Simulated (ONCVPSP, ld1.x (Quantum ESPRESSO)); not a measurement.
## Hardness and transferability of assorted potentials

Generated with ld1.x 7.5 (TM, RRKJ, ultrasoft, PAW), atompaw 4.2 or ONCVPSP 4.0.1. The cutoff is in Ry: for ld1.x and atompaw files where the sum of valence levels is converged to 10 mRy in a Bessel basis, for ONCV files where the hardest occupied wave has 1 mHa per electron of residual kinetic energy. The error is the largest all-electron minus pseudo excitation energy over each file’s own test configurations (ionisations up to +4, promotions, holes and added fractions of an electron), all of which were solved. The labels leave out finer settings (local radius, basis sizes, second energies), which also bear on the numbers. Spin-polarised tests are not counted. The rows are a selection from randomly drawn settings: files with unsolved tests, undetermined cutoffs or missed reference levels are left out.

A true bound ghost makes a file unfit for plane-wave use even where its test errors are small: the radial tests pick states by their node count and pass the ghost by.

| element | potential | cutoff (Ry) | largest error (meV) | bound ghosts |
| --- | --- | --- | --- | --- |
| Li | ONCV, PBE, fully relativistic, rc 1.30/1.10 (sp), local smoothed, core correction no, reference 1s2 2s1, qcut 12.2/6.1, projectors 2/3 | 82 | +909 | none |
| Fe | ONCV, PBEsol, scalar-relativistic, rc 2.25/2.00/1.15 (spd), local smoothed, core correction no, reference 3d6 4s2, qcut 3.8/4.3/12.9, projectors 2/2/2 | 141 | -201 | s |
| Fe | TM, PBEsol, scalar-relativistic, rc 0.95/1.20/1.50 (spd), local s, core correction no, reference 3s2 3p6 3d6 4s0 4p0 | 160 | +346 | none |
| Tc | ONCV, PBE, scalar-relativistic, rc 1.90/1.10/1.90 (spd), local smoothed, core correction yes, reference 4s2 4p6 4d5 5s2, qcut 7.1/6.7/7.8, projectors 3/2/2 | 151 | -9.4 | none |
| Cs | ONCV, LDA (Perdew-Wang 92), scalar-relativistic, rc 2.00/2.85/2.20 (spd), local smoothed, core correction yes, reference 5s2 5p6, qcut 2.9/5.9/4.5, projectors 2/1/3 | 56 | +7.0 | d |
| Sm | TM, LDA (PZ), scalar-relativistic, rc 3.60/3.65/3.30 (spd), local s, core correction yes, reference 5d1 6s2 6p0 | 12 | -102 | none |
| U | ONCV, PBE, scalar-relativistic, rc 2.50/2.70/2.90/1.70 (spdf), local f, core correction yes, reference 5f3 6s2 6p6 6d1 7s1 7p1, qcut 3.8/6.2/3.9/10.4, projectors 2/2/1/0 | 78 | -18 | s, p |

Problem. Fill in the row for Re: ONCV, PBE, scalar-relativistic, rc 1.50/1.10/1.85/0.90 (spdf), local smoothed, core correction no, reference 4f14 5s2 5p6 5d5 6s2, qcut 6.7/7.6/4.9/20.5, projectors 2/2/2/1.

Solution. cutoff 349 Ry, largest error -15 meV, bound ghosts: s, d, p.

Cost: 8 timed runs behind this took 2.9 to 4.3 s of wall time each (median 3.2 s), on one thread (processor not recorded).
